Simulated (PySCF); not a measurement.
HCl2HfO, doublet, geometry from GFN2-xTB of the parent state (such geometries of metal compounds can be far from the true shape) (the multiplicity is a formal guess) (core potentials on Hf); DF-B3LYP/def2-TZVP (PySCF).

Input for PySCF:
```python
from pyscf import gto, scf, dft

mol = gto.M(
    atom='''
Hf    0.262805   -0.174646   -0.079199
Cl   -1.765701   -0.978754    0.317014
Cl   -0.154209    1.910895   -0.707713
O     1.430908   -0.324711    1.334596
H     2.269273   -0.674202    1.667476
''',
    basis='def2-tzvp',
    ecp={'Hf': 'def2-tzvp'},
    charge=0,
    spin=1,
    verbose=5,
)

mf = dft.UKS(mol)
mf.xc = 'b3lyp'
mf = mf.density_fit(auxbasis='def2-universal-jkfit')
mf.kernel()
```

The log (banner, timings and long lists left out):

```
PySCF version 2.14.0

[INPUT] verbose = 5
[INPUT] max_memory = 4000
[INPUT] num. atoms = 5
[INPUT] num. electrons = 55
[INPUT] charge = 0
[INPUT] spin (= nelec alpha-beta = 2S) = 1
[INPUT] symmetry False subgroup None
[INPUT] Mole.unit = angstrom
[INPUT] Symbol           X                Y                Z      unit          X                Y                Z       unit  Magmom
[...]
[INPUT] ---------------- BASIS SET ----------------
[INPUT] l, kappa, [nprim/nctr], expnt,             c_1 c_2 ...
[INPUT] Cl
[...]
                                10426.15688       0.0041990463961
                                2373.2334061      0.021592141679
                                671.56420071      0.084598850094
                                218.4199979       0.24757249724
                                77.572249714      0.47016930228
                                28.888815277      0.37436370716
[...]
                                39.339582961      0.10786112456
                                7.6740679989      -0.27408821574
[...]
                                1.8385832573      0.68636955368
[...]
                                157.6424169       0.018879300374
                                50.262520978      0.087206341273
                                18.536078105      0.2528561297
                                7.2940532777      0.4350715482
[...]
                                1.011                1
[...]
[INPUT] Hf
[...]
                                16                -3.5064630782
                                14.4              4.3082581
                                10.304504667      -0.91045809742
[...]
                                11.738072097      0.10139279686
                                4.9203967161      -0.28227924657
                                1.1251726138      0.52032008501
[...]
                                1.3077987772      0.18409232564
                                0.53272310298     0.41484423516
[...]
[INPUT] H
[...]
                                5.1235746         0.045021094
                                1.1646626         0.20189726
[...]
[INPUT] O
[...]
                                4052.3871392      0.0016838662199
                                922.3272271       0.0087395616265
                                261.24070989      0.035239968808
                                85.354641351      0.11153519115
                                31.035035245      0.25588953961
[...]
                                4.9987076005      0.2462784943
[...]
                                14.627049379      0.041912575824
                                4.4501223456      0.16153841088
                                1.5275799647      0.35706951311
[...]
nuclear repulsion = 222.167777739659
number of shells = 55
number of NR pGTOs = 242
number of NR cGTOs = 151
basis = def2-tzvp
ecp = {'Hf': 'def2-tzvp'}

******** <class 'pyscf.df.df_jk.DFUKS'> ********
method = DFUKS
initial guess = minao
damping factor = 0
level_shift factor = 0
DIIS = <class 'pyscf.scf.diis.CDIIS'>
diis_start_cycle = 1
diis_space = 8
diis_damp = 0
SCF conv_tol = 1e-09
SCF conv_tol_grad = None
SCF max_cycles = 50
direct_scf = False
number electrons alpha = 28  beta = 27
XC library pyscf.dft.libxc version 7.1.2
    S. Lehtola, C. Steigemann, M. J. T. Oliveira, and M. A. L. Marques,  SoftwareX 7, 1–5 (2018)
XC functionals = b3lyp
    P. J. Stephens, F. J. Devlin, C. F. Chabalowski, and M. J. Frisch,  J. Phys. Chem. 98, 11623 (1994)
radial grids:
    Treutler-Ahlrichs [JCP 102, 346 (1995); DOI:10.1063/1.469408] (M4) radial grids

becke partition: Becke, JCP 88, 2547 (1988); DOI:10.1063/1.454033
pruning grids: <function nwchem_prune>
grids dens level: 3
symmetrized grids: False
atomic radii adjust function: <function treutler_atomic_radii_adjust>
small_rho_cutoff = 0
Set gradient conv threshold to 3.16228e-05
Density of valence part of ANO basis will be used as initial guess for Hf
[...]
  1.63260449e+00  1.65758369e+00  1.73807056e+00  1.74447965e+00
  1.74917666e+00  1.77126345e+00  1.78472888e+00  1.81670099e+00
  1.83897099e+00  1.84130473e+00  1.86712525e+00  1.87002297e+00
  1.90166204e+00  2.04382678e+00  2.06738837e+00  2.07055469e+00
  2.07077534e+00  2.07242704e+00  2.07528139e+00  2.08835370e+00
  2.12607978e+00  2.18201761e+00  2.19112589e+00  2.20571737e+00
  2.22712938e+00  2.23777177e+00  2.24053945e+00  2.25561206e+00
  2.26720759e+00  2.33065808e+00  2.34761437e+00  2.38078973e+00
  2.45394406e+00  2.48306914e+00  2.64072395e+00  2.67746954e+00
  2.77181658e+00  2.89040239e+00  2.96915812e+00  3.33698133e+00
  3.73572379e+00  5.07549081e+00  5.07943592e+00  5.10146179e+00
  5.10847307e+00  5.38606451e+00  5.40143453e+00  6.18667260e+00
  6.23092437e+00  6.26225964e+00  6.49693433e+00  6.59710040e+00
  7.00049888e+00  1.07000440e+01  1.07152071e+01  1.07162192e+01
  1.07463335e+01  1.09424021e+01  1.09823634e+01  2.48085964e+01
  2.48900064e+01  3.54232520e+01  3.95387679e+01  4.00554804e+01
  4.34421237e+01  7.86291738e+01  7.41366627e+02]
  beta  mo_energy =
[-1.01512979e+02 -1.01512974e+02 -1.91524547e+01 -9.44935230e+00
 -9.44934757e+00 -7.20541520e+00 -7.20541074e+00 -7.20478020e+00
 -7.20477263e+00 -7.20419899e+00 -7.20419614e+00 -2.48376394e+00
 -1.34976465e+00 -1.33725412e+00 -1.31616932e+00 -9.90116870e-01
 -8.14349715e-01 -8.06811115e-01 -5.29559095e-01 -3.94542098e-01
 -3.94058069e-01 -3.81487013e-01 -3.64912042e-01 -3.59615893e-01
 -3.44904545e-01 -3.42981744e-01 -3.30077831e-01 -7.77343166e-02
 -4.39275303e-02 -3.22448677e-02 -1.87014046e-02  8.94950113e-03
  1.08658538e-02  3.50532444e-02  5.98529941e-02  1.09344171e-01
  1.50529608e-01  1.53355503e-01  1.66752911e-01  1.76579964e-01
  1.80007966e-01  1.94055573e-01  1.96852923e-01  3.11176096e-01
  3.33123151e-01  3.37008434e-01  3.52076673e-01  3.68287726e-01
  3.77639646e-01  3.97177425e-01  4.06104065e-01  4.15044236e-01
  4.24473836e-01  4.47539379e-01  4.52318360e-01  4.61137482e-01
  4.83196343e-01  4.94492546e-01  5.21443464e-01  5.39800609e-01
  5.88012539e-01  5.95485502e-01  5.96858142e-01  6.80780299e-01
  7.33186275e-01  7.61845113e-01  8.24779563e-01  8.29304127e-01
  8.67262040e-01  8.90355056e-01  8.91513479e-01  9.22490796e-01
  9.47792444e-01  9.72281609e-01  1.03872517e+00  1.04909416e+00
  1.04990124e+00  1.09044881e+00  1.31569687e+00  1.33564634e+00
  1.34354584e+00  1.36077925e+00  1.43291712e+00  1.47949341e+00
  1.63425778e+00  1.65785672e+00  1.73805365e+00  1.74479094e+00
  1.74928008e+00  1.77201496e+00  1.78547012e+00  1.81705314e+00
  1.83968347e+00  1.84177866e+00  1.86788617e+00  1.87054329e+00
  1.90246085e+00  2.04372409e+00  2.06735242e+00  2.07032587e+00
  2.07056004e+00  2.07224092e+00  2.07535535e+00  2.08867253e+00
  2.12704033e+00  2.18324097e+00  2.19168866e+00  2.20587993e+00
  2.22730640e+00  2.23770182e+00  2.24048687e+00  2.25550621e+00
  2.26737646e+00  2.33170092e+00  2.35006012e+00  2.38245948e+00
  2.45544842e+00  2.48450451e+00  2.64106856e+00  2.67742044e+00
  2.77200211e+00  2.89275533e+00  2.97181404e+00  3.33937781e+00
  3.73608624e+00  5.07520143e+00  5.07906929e+00  5.10133646e+00
  5.10836859e+00  5.38599709e+00  5.40132628e+00  6.18671162e+00
  6.23051159e+00  6.26209535e+00  6.49699528e+00  6.59700709e+00
  7.00061306e+00  1.06999690e+01  1.07151127e+01  1.07161682e+01
  1.07463377e+01  1.09426142e+01  1.09826373e+01  2.48086335e+01
  2.48901127e+01  3.54217255e+01  3.95275446e+01  4.00453356e+01
  4.34420473e+01  7.86141677e+01  7.41338020e+02]
multiplicity <S^2> = 0.75101598  2S+1 = 2.0010157
nelec by numeric integration = [28.00000116 27.0000026 ]
E1 = -1898.3659387143778  E2 = 631.6736487397116  Ecoul = 703.3054766411618  Exc = -71.63182790145027
Extra cycle  E= -1044.52451223501  delta_E= 6.03e-11  |g|= 1.62e-05  |ddm|= 1.46e-05
converged SCF energy = -1044.52451223501  <S^2> = 0.75101598  2S+1 = 2.0010157
```
